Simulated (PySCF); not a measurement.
## Property card for `CC#[C][GeH2][CH2][GeH3]`

C4H10Ge2.
Numbering: `[CH3:1][C:2]#[C:3][GeH2:4][CH2:5][GeH3:6]` (hydrogens: H7, H8, H9 on C1; H10, H11 on Ge4; H12, H13 on C5; H14, H15, H16 on Ge6)

Geometry (PBE0-D3(BJ)/def2-SVP, Å), atoms numbered from 1 in this order:
```xyz
16
C4H10Ge2 angstrom
C      3.4240    1.4978   -0.2630
C      2.3270    0.5472   -0.2363
C      1.4104   -0.2553   -0.2121
Ge    -0.0641   -1.4485   -0.1565
C     -1.7152   -0.4260   -0.3629
Ge    -1.9954    0.9298    1.0217
H      4.2650    1.1473    0.3551
H      3.1052    2.4782    0.1240
H      3.7959    1.6444   -1.2890
H      0.0827   -2.4809   -1.2912
H     -0.0522   -2.1779    1.2004
H     -1.6931    0.0728   -1.3443
H     -2.5663   -1.1252   -0.3618
H     -3.3585    1.6223    0.8177
H     -1.9809    0.2676    2.4136
H     -0.8818    1.9900    0.9606
```

Among its groups: alkyne.

From PBE0-D3(BJ)/def2-SVP geometry optimisation, gas phase (PySCF):

| Quantity | Value |
| --- | --- |
| Point group | C1 |
| Rotational constants A, B, C | 1.627, 0.761, 0.540 GHz |

CAM-B3LYP/def2-SVPD ground state, ΔSCF and vertical TDDFT (core frozen in the response) (PySCF):

| Property | Result |
| --- | --- |
| Dipole moment | 0.95 D |
| HOMO energy | -8.82 eV |
| LUMO energy | 0.86 eV |
| HOMO–LUMO gap | 9.68 eV |
| Lowest singlet excitation | 6.02 eV (206 nm, f = 0.000) |
| Strongest line among the 10 lowest singlet transitions | S6 at 7.53 eV (165 nm, f = 0.188) |
| Lowest triplet excitation (Tamm–Dancoff) | 5.01 eV |
| Static isotropic polarisability | 110.3 au |
| Vertical ionisation energy | 9.54 eV |
| Electronic spatial extent ⟨r²⟩ about the centre of nuclear charge | 1930 bohr² |

**CAM-B3LYP/pcSseg-1 ground state and GIAO shieldings, non-relativistic (PySCF)**

| Quantity | Value |
| --- | --- |
| 13C chemical shifts (computed TMS as zero) by class | 114.4 (C2), 81.9 (C3), 4.4 (C1), -9.8 (C5) ppm |
| 1H chemical shifts (computed TMS as zero) by class | 4.38 (H10/H11), 3.96 (H14/H15/H16), 1.85 (H7/H8/H9), -0.10 (H12/H13) ppm |
| Isotropic shieldings of nuclei other than C and H, by class | 1491 (Ge4), 1536 (Ge6) ppm |

**B3LYP/pcJ-1 Ge:pcSseg-1 indirect spin-spin coupling, non-relativistic, gas phase; spin–dipole term left out (PySCF)**

| Property | Result |
| --- | --- |
| Largest of the computed one-bond spin–spin couplings (means over like bonds) | 13C–13C +162.8 (C2–C3), 13C–1H +138.0 (C1–H7 and 2 like it), 13C–1H +137.4 (C5–H12 and 1 like it), 13C–13C +72.3 (C1–C2) Hz |

Monoisotopic mass (most abundant isotopes): 205.9206 u.

The largest Löwdin shares of the HOMO are 0.35 on C3, 0.33 on C2, 0.07 on C5 and 0.07 on C1. No computed singlet falls in the visible range (750 to 380 nm, 1.65 to 3.26 eV); S1 lies 2.76 eV above its blue end. A dipole of 0.95 D is allowed in C1, and pure rotational transitions are dipole-allowed. The 10 singlets span 6.02 to 8.02 eV, and their oscillator strengths add up to 0.51.

 Relativistic effects, spin–orbit coupling among them, are left out although an element past zinc is present. Atoms bound to Ge lack the heavy atom's spin–orbit term in their shielding, so their NMR values are less reliable. NMR classes are plain means over equivalent atoms (diastereotopic ones count apart unless rotation or inversion swaps them), as if these changed places fast; in this geometry the members of some classes differ.

One conformer stands for the species.

Timing: 4 timed runs behind this (inputs of 16 atoms) took 45 s to 6.4 min of wall time each, on one thread of Arm Neoverse V1. For example: CAM-B3LYP/pcSseg-1 NMR shielding, 45 s; PBE0-D3(BJ)/def2-SVP geometry optimisation, 1.7 min; TDDFT CAM-B3LYP/def2-SVPD, 6.4 min. Each time covers all that its run computed. The hosts were shared, so the times are rough.
